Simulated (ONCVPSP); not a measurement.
**Scattering properties, ONCV potential for neptunium**

ONCVPSP 4.0.1 input, shortened (lines: element, Z, core and valence counts, functional; n l f; lmax; l rc ep ncon nbas qcut; lloc lpopt rc5 dvloc0; l nproj debl; icmod fcfact rcfact), PW91, scalar-relativistic:

```
  Np 93.00   12    5  -109134      upf
    1    0    2.00
    2    0    2.00
    2    1    6.00
    3    0    2.00
    3    1    6.00
    3    2   10.00
    4    0    2.00
    4    1    6.00
    4    2   10.00
    4    3   14.00
    5    0    2.00
    5    1    6.00
    5    2   10.00
    5    3    5.00
    6    0    2.00
    6    1    6.00
    7    0    2.00
    3
    0    2.80    0.00    4    7    3.80
    1    2.05    0.00    4    7    3.50
    2    1.15    0.00    3    7   13.30
    3    1.50    0.00    3    8   13.40
    4    5    0.90    0.00
    0    2    2.00
    1    2    2.40
    2    2    0.50
    3    2    1.90
    0    0.00    0.00
```

In the d channel the program set the typed energies aside and used -3.703, 0.250 Ha.

The phase is arctan(r·R′/R) of the radial function R(r), unwrapped; energies in Ha, scanned from -5 to 5 Ha. A pole is an energy at which the radial function vanishes at the test radius. The pseudo phase is shifted by a multiple of π to meet the all-electron one at the reference energy, and phase errors are pseudo minus all-electron; the curves can meet again beyond the range given. Levels narrower than the energy grid can be missing from the lists of poles.

```csv
channel,radius (bohr),reference energy (Ha),"poles, all-electron","poles, pseudo",unbroken range about the reference energy with phases within 0.05 rad,phase error 1 Ha above the reference energy (rad)
s,2.84,-0.14,"-1.69, 1.62","-1.69, 1.11, 1.92",below 1.0,-0.021
p,2.08,-0.81,0.29,0.29,the whole range,-0.000
d,1.17,-3.70,-1.63,-1.63,the whole range,+0.000
f,1.53,-0.05,1.27,1.27,the whole range,-0.000
```

Note: ghosts flagged at negative energy: s at -417.3 eV, p at -204.3 eV; GHOST(+) flagged for s at 31.7 eV. A true bound ghost makes a file unfit for plane-wave use.

Phases in the p channel:

| E (Ha) | all-electron | pseudo |
| --- | --- | --- |
| -4.96 | 1.360 | 1.360 |
| -4.48 | 1.341 | 1.341 |
| -4.00 | 1.317 | 1.316 |
| -3.52 | 1.282 | 1.282 |
| -3.04 | 1.231 | 1.231 |
| -2.56 | 1.145 | 1.144 |
| -2.08 | 0.965 | 0.964 |
| -1.60 | 0.428 | 0.427 |
| -1.12 | -0.772 | -0.772 |
| -0.64 | -1.293 | -1.293 |
| -0.16 | -1.477 | -1.477 |
| 0.32 | -1.577 | -1.577 |
| 0.80 | -1.651 | -1.651 |
| 1.28 | -1.723 | -1.723 |
| 1.76 | -1.814 | -1.814 |
| 2.24 | -1.966 | -1.967 |
| 2.72 | -2.331 | -2.337 |
| 3.20 | -3.353 | -3.383 |
| 3.68 | -4.133 | -4.154 |
| 4.16 | -4.390 | -4.406 |
| 4.64 | -4.504 | -4.519 |

The phases are scanned on a grid, which can step over a narrow ghost, so a range of agreement may be shorter than given.

The ONCVPSP run behind this needed 3.4 s of wall time on one thread (processor not recorded).
